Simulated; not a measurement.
## Group exchange: C3H6I2 + BH2(SH) → C2H4I2 + CH5BS

Gas-phase species: C3H6I2 (1,2-diiodopropane) `CC(I)CI`, singlet; BH2(SH), singlet; C2H4I2 (1,2-diiodoethane) `ICCI`, singlet; CH5BS `BSC`, singlet. The partners trade CH3 for H: C–CH3 and S–H bonds give way to C–H and S–CH3.

Shapes, held fixed at every level: PBE0-D4/def2-TZVP. Flexible molecules stand in one conformer, not always the lowest. Programs: an electronic-structure code. The zero-point and thermal change to 298 K, harmonic and unscaled (PBE0-D4/def2-TZVP), is +4.0 kJ/mol.

Estimate ΔH(298 K) of this reaction.

The highest level, CCSD(T)/def2-TZVPP, gives ΔH(298 K) = +21.1 kJ/mol; the levels span +10.9 to +34.6. The column of differences is taken from that level and isn't an error. No measured value is set beside it here. For atoms past krypton def2 sets carry core potentials with scalar relativity. Outer-core shells of I are correlated, in sets that cover them unevenly.

```json
{"level": "HF/def2-TZVPP", "kind": "Hartree–Fock", "ΔH(298 K) (kJ/mol)": "+10.9", "less CCSD(T)/def2-TZVPP": "-10.2"}
{"level": "SPW92/def2-TZVPP", "kind": "LDA", "ΔH(298 K) (kJ/mol)": "+18.8", "less CCSD(T)/def2-TZVPP": "-2.3"}
{"level": "PBE-D4/def2-TZVPP", "kind": "GGA", "ΔH(298 K) (kJ/mol)": "+12.1", "less CCSD(T)/def2-TZVPP": "-9.0"}
{"level": "wB97M-V/def2-TZVPP", "kind": "range-separated hybrid", "ΔH(298 K) (kJ/mol)": "+16.7", "less CCSD(T)/def2-TZVPP": "-4.4"}
{"level": "B2PLYP/def2-TZVPP", "kind": "double hybrid", "ΔH(298 K) (kJ/mol)": "+13.2", "less CCSD(T)/def2-TZVPP": "-7.9"}
{"level": "MP2/def2-SVP", "kind": "perturbation theory", "ΔH(298 K) (kJ/mol)": "+34.6", "less CCSD(T)/def2-TZVPP": "+13.5"}
{"level": "CCSD/def2-TZVPP", "kind": "coupled cluster or CI", "ΔH(298 K) (kJ/mol)": "+20.3", "less CCSD(T)/def2-TZVPP": "-0.8"}
{"level": "CCSD(T)/def2-TZVPP", "kind": "coupled cluster or CI", "ΔH(298 K) (kJ/mol)": "+21.1", "less CCSD(T)/def2-TZVPP": "0.0"}
```

Timing: 28 timed runs behind this (inputs of 5 to 11 atoms) needed 0.3 s to 2.3 min of wall time each (median 3.3 s), on 2 to 4 threads of AMD EPYC 7R13 or Intel Xeon 6975P-C (where recorded), plus one NVIDIA H100 GPU for 7 of the runs. Among them: PBE-D4/def2-TZVPP single point (4 runs), 0.66 to 4.9 s each on 2 to 4 threads, plus one NVIDIA H100 GPU for one of the runs; PBE0-D4/def2-TZVP vibrational analysis (4 runs), 8 s to 2.3 min each on 2 to 4 threads, plus one NVIDIA H100 GPU for one of the runs. This isn't a like-for-like benchmark. Some hosts and some GPUs were shared, so the times are rough. The program was a development build.
